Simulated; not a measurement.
Species: the radium ion Ra26+. Configuration: [Kr] 4d10 4f14 5s1 7s1 (not the ground configuration). All-electron calculation, scalar-relativistic Kohn-Sham, r2SCAN, spin-polarised, spherical densities, finite nucleus; open shells are filled with parallel spins first (spin-orbit coupling, left out, can overturn this in heavy ions); meta-GGA in the generalised Kohn-Sham scheme; Fermi nuclear charge, rms radius 5.7211 fm. Program: a radial shooting solver on a logarithmic mesh with Libxc functionals.

Unscreened Slater integrals over Kohn-Sham orbitals (hartree). They are taken over the spin-up orbitals.

| integral | value |
|---|---|
| F0(7s,7s) | 0.53537 |
| F0(7s,5s) | 0.68321 |
| G0(7s,5s) | 0.024137 |
| F0(7s,4f) | 0.73255 |
| G3(7s,4f) | 0.026746 |
| F0(7s,4d) | 0.73177 |
| G2(7s,4d) | 0.027138 |
| F0(5s,5s) | 1.3447 |
| F0(5s,4f) | 1.6079 |
| G3(5s,4f) | 0.19422 |
| F0(5s,4d) | 1.6047 |
| G2(5s,4d) | 0.19078 |
| F0(4f,4f) | 2.4418 |
| F2(4f,4f) | 1.2652 |
| F4(4f,4f) | 0.81836 |
| F6(4f,4f) | 0.59634 |
| F0(4f,4d) | 2.3959 |
| F2(4f,4d) | 1.1976 |
| F4(4f,4d) | 0.77794 |
| G1(4f,4d) | 1.3137 |
| G3(4f,4d) | 0.87507 |
| G5(4f,4d) | 0.63358 |
| F0(4d,4d) | 2.3840 |
| F2(4d,4d) | 1.2188 |
| F4(4d,4d) | 0.82375 |

The run behind this took 0.27 s (wall time) on one thread (processor not recorded).
